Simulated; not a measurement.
Consider the redistribution: `C=C[SiH](Cl)S[SiH2]Cl` + `N[Si](F)(Cl)Cl` → `C=C[SiH](N)Cl` + `F[Si](Cl)(Cl)S[SiH2]Cl`.

Computed with an electronic-structure code on PBE0-D4/def2-TZVP structures; ΔE is electronic, products minus reactants. CBS: MP2 limit from def2 TZ/QZ plus the TZ coupled-cluster correction, frozen cores. Functionals use def2-TZVPP. B3LYP here is the variant with VWN-RPA as its local correlation; programs differ in this. Each species was taken in one conformer, which may not be the lowest.

| level | ΔE (eV) |
| --- | --- |
| B3LYP-D4 | 0.18 |
| MP2/def2-TZVPP | 0.21 |
| CCSD/def2-TZVPP | 0.19 |
| CCSD(T)/def2-TZVPP | 0.19 |

Q: What does CCSD(T)/CBS give? (Best estimate.)

A: Computed: +0.19 eV. The listed levels differ from it by -0.01, 0.02, 0.00, 0.00 eV.

Largest T1 diagnostic among the species: 0.011.

The D4 term adds +0.04 eV with B3LYP and +0.02 eV with PBE0; it sums over pairs of atoms, weighted by their polarisabilities, and B3LYP, whose exchange is more repulsive, gets the larger term.

CCSD(T)/CBS has its own doubt, a few kJ/mol and more with outer-core shells, so smaller differences from it don't rank the levels.

Wall-clock times of runs on species here: PBE0-D4/def2-TZVP vibrational analysis (2 runs), 47 s to 2.9 min each. They ran on 4 threads (processor not recorded). Development build of the program.
